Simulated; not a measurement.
mer-MnBr3(THF)3 (C12H24Br3MnO3). The state is a quintet with charge 0. Geometry PBE-D4/def2-SVP.

```tsv
atom	x (Å)	y (Å)	z (Å)
Br1	-1.0961	2.2619	0.1000
Br2	-0.0018	-2.4329	-0.6698
Br3	-2.7840	-0.4260	-1.3892
C4	2.4571	-0.1807	0.0115
C5	3.4845	0.5060	0.9054
C6	2.7995	0.4582	2.2793
C7	1.3484	0.7582	1.9220
C8	-1.5623	-1.9487	2.2877
C9	-2.5339	-1.8961	3.4606
C10	-3.5738	-0.8944	2.9417
C11	-2.7036	0.1389	2.2295
C12	0.5146	1.7760	-2.8282
C13	0.9141	1.6307	-4.2917
C14	0.1128	0.3861	-4.6979
C15	0.2427	-0.5028	-3.4625
Mn16	-0.6674	-0.1048	-0.3352
O17	1.1740	0.1662	0.6037
O18	-1.5307	-0.5940	1.7661
O19	0.3886	0.4147	-2.3375
H20	2.4446	0.1642	-1.0399
H21	2.5441	-1.2878	0.0172
H22	4.4660	-0.0065	0.8841
H23	3.6400	1.5584	0.5881
H24	2.8932	-0.5551	2.7227
H25	3.2114	1.1884	3.0028
H26	0.5939	0.3038	2.5919
H27	1.1366	1.8453	1.8374
H28	-0.5251	-2.2365	2.5514
H29	-1.9133	-2.6354	1.4875
H30	-2.9571	-2.8911	3.7024
H31	-2.0332	-1.5052	4.3721
H32	-4.2503	-1.3883	2.2134
H33	-4.1974	-0.4445	3.7388
H34	-3.1906	0.6067	1.3523
H35	-2.3542	0.9456	2.9097
H36	1.2550	2.3006	-2.1915
H37	-0.4621	2.2934	-2.7117
H38	0.6681	2.5320	-4.8876
H39	2.0051	1.4427	-4.3872
H40	-0.9517	0.6541	-4.8645
H41	0.4895	-0.1076	-5.6150
H42	-0.6412	-1.1435	-3.2767
H43	1.1458	-1.1502	-3.4932
```

LC-ωPBE has ω = 0.4 bohr⁻¹. Single mean-field runs in def2-SVP, def2-TZVP are fitted with def2-universal-jkfit. At r2SCAN-D4/def2-TZVP, PBE0-D4/def2-SVP, PBE0-D4/def2-TZVP, LC-ωPBE/def2-TZVP the charge 0 quintet is spin-contaminated (final ⟨S²⟩ up to 6.21, 6.00 for a pure state).

Question: Estimate the α-spin orbital energies around the gap (eV) with PBE-D4/def2-TZVP, r2SCAN-D4/def2-TZVP, PBE0-D4/def2-SVP, PBE0-D4/def2-TZVP, LC-ωPBE/def2-TZVP.

Answer: 
```tsv
orbital	PBE-D4/def2-TZVP	r2SCAN-D4/def2-TZVP	PBE0-D4/def2-SVP	PBE0-D4/def2-TZVP	LC-ωPBE/def2-TZVP
HOMO−9	-6.47	-6.86	-8.16	-8.22	-10.97
HOMO−8	-6.43	-6.83	-7.83	-7.93	-10.65
HOMO−7	-6.22	-6.55	-7.70	-7.76	-10.48
HOMO−6	-5.98	-6.33	-7.37	-7.46	-10.16
HOMO−5	-5.98	-6.31	-7.24	-7.39	-10.13
HOMO−4	-5.76	-6.24	-7.16	-7.31	-9.96
HOMO−3	-5.72	-6.12	-6.95	-7.12	-9.82
HOMO−2	-5.60	-6.02	-6.91	-7.07	-9.73
HOMO−1	-5.40	-5.75	-6.87	-7.01	-9.60
HOMO	-5.17	-5.68	-6.38	-6.56	-9.10
LUMO	-4.03	-4.36	-3.76	-3.81	-2.05
LUMO+1	-0.29	0.28	0.90	0.50	2.54
LUMO+2	0.11	0.73	1.43	0.91	2.96
LUMO+3	0.41	1.08	1.78	1.22	3.27
LUMO+4	0.74	1.16	2.11	1.57	3.62
LUMO+5	0.75	1.43	2.18	1.70	3.83
β HOMO	-5.37	-5.67	-6.43	-6.59	-9.18
β LUMO	-3.13	-2.60	-1.11	-1.33	0.67
```

Wall-clock times with 43 atoms in the input: PBE-D4/def2-TZVP single point, 9.5 s; PBE0-D4/def2-SVP single point, 9.5 s; PBE0-D4/def2-TZVP single point, 11 s; r2SCAN-D4/def2-TZVP single point, 16 s; LC-wPBE/def2-TZVP single point, 19 s. They ran on one NVIDIA H100 GPU, with 4 threads of AMD EPYC 7R13. Launch command: `dft run in.yaml --threads 4 --pin off --events-out ev --progress --plain --max-ram 66560MiB --backend cuda --devices 0, --max-vram 37GiB`. Each time covers all that its run computed. The hosts and some GPUs were shared with other jobs. The program was a development build.
